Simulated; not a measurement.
The same ligand exchange along the group F, Cl, Br, I.

Calculated with an electronic-structure code (gas phase, PBE0-D4/def2-TZVP geometries, no zero-point term in ΔE). CCSD(T)/CBS adds triple-zeta CCSD(T) − MP2 to the extrapolated MP2 energy (def2 sets, frozen cores). This one scheme is used for every species. Double bonds are as drawn, so ΔE can hold a change between cis and trans. Functionals use def2-TZVPP. def2 core potentials past Kr. For Br, I, Li outer-core shells are correlated without core-valence functions, which leaves a few kJ/mol of doubt a bond. Scalar relativity is left out up to krypton. Each species was taken in one conformer, which may not be the lowest.

```tsv
reaction	HF/CBS(def2) (kJ/mol)	MP2/CBS(def2) (kJ/mol)	PBE-D4 (kJ/mol)	ωB97X-V (kJ/mol)	CCSD(T)/CBS(def2) (kJ/mol)
`[Li][F]` + `O=C/C=C\O` → `[Li-]1[O]C=CC=[O+]1` + H–F	-108	-84	-78	-85	-86
`[Li][Cl]` + `O=C/C=C\O` → `[Li-]1[O]C=CC=[O+]1` + HCl	-52	-43	-48	-48	-45
`[Li][Br]` + `O=C/C=C\O` → `[Li-]1[O]C=CC=[O+]1` + HBr	-34	-29	-37	-35	-31
`[Li][I]` + `O=C/C=C\O` → `[Li-]1[O]C=CC=[O+]1` + HI	-31	-24	-38	-35	-30
```

Largest T1 diagnostic: 0.018, for `O=C/C=C\O`.

Wall times of runs on species here (2 to 9 atoms): PBE0-D4/def2-TZVPP single point (10 runs), 0.15 to 3.7 s each; PBE0-D4/def2-TZVP vibrational analysis (10 runs), 1.2 s to 3.9 min each. They ran on 2 threads of AMD EPYC 7R13 (where recorded). Some hosts were shared with other jobs. The program was a development build.
